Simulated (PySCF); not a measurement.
All values below come from PBE0-D3(BJ)/def2-TZVP // PBE0-D3(BJ)/def2-SVP (PySCF). Gas-phase values, no solvent. One relaxed conformer stands for a flexible species; it need not be the lowest. Excitations are Tamm–Dancoff values on a coarser integration grid. The basis has no diffuse functions, so Rydberg states are missing or too high.

Reference species (SMILES): `C(#C)c1ccc2c(scc2)c1B` (neutral, multiplicity 1).

```json
{
 "brightest of the four lowest singlets (TDA)": "4.84 eV",
 "S1 oscillator strength": "0.072",
 "S1–T1 gap (TDA)": "0.99 eV",
 "T1 excitation (TDA)": "2.50 eV"
}
```

After one change: the brightest of the four lowest singlets (TDA) rises by 0.06 eV; the S1 oscillator strength falls by 0.022; the S1–T1 gap (TDA) falls by 0.12 eV; the T1 excitation (TDA) rises by 0.41 eV.

### Question
Name the change that produced these shifts. The new species is one of these.
A. `Bc1c(C#C)ccc2sccc12`
B. `Bc1cc(C#C)c2sccc2c1`
C. `Bc1cc2cccc(C#C)c2s1`
D. `Bc1cc(C#C)cc2sccc12`

### Answer
B, `Bc1cc(C#C)c2sccc2c1`
